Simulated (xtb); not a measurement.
xtb input (GFN2-xTB):

```bash
xtb mol.xyz --gfn 2 --sp --chrg 0 --uhf 1
```
mol.xyz:
```
15

C     -2.56347192    -0.75486361    -0.35210820
C     -1.64960563     0.34729727    -0.74950952
C     -0.38021253     0.60388339    -0.01576454
C      0.72185528    -0.41519583    -0.34772363
C      2.01706677    -0.19491245     0.38462161
O      2.21817350     0.67914153     1.18692741
H     -2.65184070    -0.82622487     0.73686256
H     -2.20839018    -1.73923408    -0.69669777
H     -3.56394599    -0.62384801    -0.76791236
H     -1.81098845     0.84246772    -1.69953777
H     -0.55232566     0.57115415     1.06509460
H     -0.00091591     1.60363482    -0.23536377
H      0.39774847    -1.43957449    -0.12614673
H      0.95040437    -0.41837665    -1.42074396
H      2.82107419    -0.92038363     0.13193175
```

Output:

```
           -------------------------------------------------
          |                Calculation Setup                |
           -------------------------------------------------

           -------------------------------------------------
          |                 G F N 2 - x T B                 |
           -------------------------------------------------

        Reference                      10.1021/acs.jctc.8b01176
      * Hamiltonian:
        H0-scaling (s, p, d)           1.850000    2.230000    2.230000
        zeta-weighting                 0.500000
      * Dispersion:
        s8                             2.700000
        a1                             0.520000
        a2                             5.000000
        s9                             5.000000
      * Repulsion:
        kExp                           1.500000    1.000000
        rExp                           1.000000
      * Coulomb:
        alpha                          2.000000
        third order                    shell-resolved
        anisotropic                    true
        a3                             3.000000
        a5                             4.000000
        cn-shift                       1.200000
        cn-exp                         4.000000
        max-rad                        5.000000

          ...................................................
          :                      SETUP                      :
          :.................................................:
          :  # basis functions                  33          :
          :  # atomic orbitals                  33          :
          :  # shells                           21          :
          :  # electrons                        35          :
          :  max. iterations                   250          :
          :  Hamiltonian                  GFN2-xTB          :
          :  restarted?                      false          :
          :  GBSA solvation                  false          :
          :  PC potential                    false          :
          :  electronic temp.          300.0000000     K    :
          :  accuracy                    1.0000000          :
          :  -> integral cutoff          0.2500000E+02      :
          :  -> integral neglect         0.1000000E-07      :
          :  -> SCF convergence          0.1000000E-05 Eh   :
          :  -> wf. convergence          0.1000000E-03 e    :
          :  Broyden damping             0.4000000          :
          :  net charge                          0          :
          :  unpaired electrons                  1          :
          ...................................................

 iter      E             dE          RMSdq      gap      omega  full diag
   1    -19.4491089 -0.194491E+02  0.380E+00    2.30       0.0  T
   2    -19.4953609 -0.462520E-01  0.186E+00    1.30       1.0  T
   3    -19.5001750 -0.481415E-02  0.128E+00    1.42       1.0  T
   4    -19.5037405 -0.356549E-02  0.191E-01    0.90       1.0  T
   5    -19.5038697 -0.129219E-03  0.727E-02    0.99       1.0  T
   6    -19.5038839 -0.141651E-04  0.279E-02    1.01       1.0  T
   7    -19.5038843 -0.356019E-06  0.698E-03    1.01       3.7  T
   8    -19.5038844 -0.183579E-06  0.227E-03    1.01      11.4  T
   9    -19.5038844 -0.412665E-08  0.679E-04    1.01      38.0  T
  10    -19.5038844 -0.106087E-08  0.225E-04    1.01     114.6  T

   *** convergence criteria satisfied after 10 iterations ***

         #    Occupation            Energy/Eh            Energy/eV
      -------------------------------------------------------------
         1        2.0000           -0.7192995             -19.5731
       ...           ...                  ...                  ...
        12        2.0000           -0.4847490             -13.1907
        13        2.0000           -0.4773915             -12.9905
        14        2.0000           -0.4630647             -12.6006
        15        2.0000           -0.4456203             -12.1259
        16        2.0000           -0.4328760             -11.7792
        17        2.0000           -0.4073161             -11.0836
        18        1.0000           -0.3016143              -8.2073 (HOMO)
        19                         -0.2644428              -7.1959 (LUMO)
        20                          0.0539249               1.4674
        21                          0.1065791               2.9002
        22                          0.1172910               3.1917
        23                          0.1234993               3.3606
       ...                                ...                  ...
        33                          0.5983172              16.2810
      -------------------------------------------------------------
                  HL-Gap            0.0371715 Eh            1.0115 eV
             Fermi-level           -0.3187469 Eh           -8.6735 eV

 SCC (total)                   0 d,  0 h,  0 min,  0.006 sec
 SCC setup                      ...        0 min,  0.000 sec (  1.305%)
 Dispersion                     ...        0 min,  0.000 sec (  1.057%)
 classical contributions        ...        0 min,  0.000 sec (  0.398%)
 integral evaluation            ...        0 min,  0.001 sec ( 14.529%)
 iterations                     ...        0 min,  0.003 sec ( 48.888%)
 molecular gradient             ...        0 min,  0.002 sec ( 31.841%)
 printout                       ...        0 min,  0.000 sec (  1.746%)

         :::::::::::::::::::::::::::::::::::::::::::::::::::::
         ::                     SUMMARY                     ::
         :::::::::::::::::::::::::::::::::::::::::::::::::::::
         :: total energy             -19.256167489551 Eh    ::
         :: gradient norm              0.021279649559 Eh/a0 ::
         :: HOMO-LUMO gap              1.011487397516 eV    ::
         ::.................................................::
         :: SCC energy               -19.503876625277 Eh    ::
         :: -> isotropic ES            0.023594488567 Eh    ::
         :: -> anisotropic ES          0.004088018112 Eh    ::
         :: -> anisotropic XC          0.009615068402 Eh    ::
         :: -> dispersion             -0.007887035642 Eh    ::
         :: repulsion energy           0.247709135727 Eh    ::
         :: add. restraining           0.000000000000 Eh    ::
         :: total charge              -0.000000000000 e     ::
         :::::::::::::::::::::::::::::::::::::::::::::::::::::

           -------------------------------------------------
          |                Property Printout                |
           -------------------------------------------------

    * Orbital Energies and Occupations

         #    Occupation            Energy/Eh            Energy/eV
      -------------------------------------------------------------
         1        2.0000           -0.7192995             -19.5731
       ...           ...                  ...                  ...
         6        2.0000           -0.5642407             -15.3538
         7        2.0000           -0.5502549             -14.9732
         8        2.0000           -0.5446852             -14.8216
         9        2.0000           -0.5213856             -14.1876
        10        2.0000           -0.5113417             -13.9143
        11        2.0000           -0.4914890             -13.3741
        12        2.0000           -0.4847490             -13.1907
        13        2.0000           -0.4773915             -12.9905
        14        2.0000           -0.4630647             -12.6006
        15        2.0000           -0.4456203             -12.1259
        16        2.0000           -0.4328760             -11.7792
        17        2.0000           -0.4073161             -11.0836
        18        1.0000           -0.3016143              -8.2073 (HOMO)
        19                         -0.2644428              -7.1959 (LUMO)
        20                          0.0539249               1.4674
        21                          0.1065791               2.9002
        22                          0.1172910               3.1917
        23                          0.1234993               3.3606
        24                          0.1526694               4.1543
        25                          0.1619044               4.4056
        26                          0.1769666               4.8155
        27                          0.1978071               5.3826
        28                          0.2026002               5.5130
        29                          0.2145863               5.8392
       ...                                ...                  ...
        33                          0.5983172              16.2810
      -------------------------------------------------------------
                  HL-Gap            0.0371715 Eh            1.0115 eV
             Fermi-level           -0.3187469 Eh           -8.6735 eV

     #   Z          covCN         q      C6AA      α(0)
     1   6 C        3.750    -0.097    22.412     6.752
     2   6 C        2.883    -0.071    29.771     8.945
     3   6 C        3.802    -0.051    21.485     6.599
     4   6 C        3.801    -0.077    21.977     6.674
     5   6 C        2.755     0.212    23.510     7.940
     6   8 O        0.856    -0.322    20.176     6.022
     7   1 H        0.924     0.044     2.396     2.421
     8   1 H        0.923     0.045     2.390     2.418
     9   1 H        0.924     0.041     2.433     2.439
    10   1 H        0.925     0.024     2.672     2.556
    11   1 H        0.924     0.055     2.262     2.352
    12   1 H        0.924     0.050     2.317     2.380
    13   1 H        0.924     0.066     2.131     2.283
    14   1 H        0.924     0.063     2.164     2.301
    15   1 H        0.921     0.018     2.766     2.601

 Mol. C6AA /au·bohr⁶  :       1820.048480
 Mol. C8AA /au·bohr⁸  :      39642.464934
 Mol. α(0) /au        :         64.683433

Wiberg/Mayer (AO) data.
largest (>0.10) Wiberg bond orders for each atom

 ---------------------------------------------------------------------------
     #   Z sym  total        # sym  WBO       # sym  WBO       # sym  WBO
 ---------------------------------------------------------------------------
     1   6 C    3.997 --     2 C    1.087     9 H    0.979     7 H    0.971
                             8 H    0.940
     2   6 C    3.285 --     1 C    1.087     3 C    1.067    10 H    0.977
     3   6 C    3.992 --     2 C    1.067    12 H    0.970     4 C    0.964
                            11 H    0.960
     4   6 C    3.992 --     5 C    1.014     3 C    0.964    14 H    0.944
                            13 H    0.942
     5   6 C    3.917 --     6 O    1.923     4 C    1.014    15 H    0.929
     6   8 O    2.095 --     5 C    1.923
     7   1 H    0.998 --     1 C    0.971
     8   1 H    0.995 --     1 C    0.940
     9   1 H    0.998 --     1 C    0.979
    10   1 H    0.999 --     2 C    0.977
    11   1 H    0.997 --     3 C    0.960
    12   1 H    0.997 --     3 C    0.970
    13   1 H    0.996 --     4 C    0.942
    14   1 H    0.996 --     4 C    0.944
    15   1 H    0.999 --     5 C    0.929
 ---------------------------------------------------------------------------

Topologies differ in total number of bonds
Writing topology from bond orders to xtbtopo.mol

molecular dipole:
                 x           y           z       tot (Debye)
 q only:       -0.483      -0.671      -0.577
   full:       -0.428      -0.925      -0.740       3.202
molecular quadrupole (traceless):
                xx          xy          yy          xz          yz          zz
 q only:       -1.080      -2.592       1.671      -4.194      -1.173      -0.590
  q+dip:       -1.214      -3.236       1.651      -5.031      -2.171      -0.437
   full:       -1.315      -3.168       1.739      -5.417      -2.438      -0.424
Note: The following floating-point exceptions are signalling: IEEE_UNDERFLOW_FLAG IEEE_DENORMAL
normal termination of xtb

           -------------------------------------------------
          | TOTAL ENERGY              -19.256167489551 Eh   |
          | GRADIENT NORM               0.021279649559 Eh/α |
          | HOMO-LUMO GAP               1.011487397516 eV   |
           -------------------------------------------------

------------------------------------------------------------------------
------------------------------------------------------------------------
 total:
 SCF:
```
